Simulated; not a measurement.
Z-matrix (Å, degrees):
```
B
H 1 1.1775
O 1 1.4780 2 121.57
B 3 1.3217 1 73.31 2 -157.72
B 4 1.6030 3 112.52 1 -32.98
```
Charge +1, spin multiplicity 2.

The numbers are results of frozen-core CCSD(T)/cc-pVTZ // CAM-B3LYP-D3(BJ)/def2-TZVP run with an electronic-structure code, not measurements. The geometry is that of the parent before the electron was removed.

- HF energy: -149.12526 Ha
- MP2 correlation energy: -0.45209 Ha

Estimate the CCSD correlation energy, the (T) correction, the total energy and the T1 diagnostic.


```json
{
 "CCSD correlation energy": "-0.47509 Ha",
 "(T) correction": "-0.02467 Ha",
 "CCSD(T) total energy": "-149.62502 Ha",
 "T1 diagnostic": "0.037"
}
```
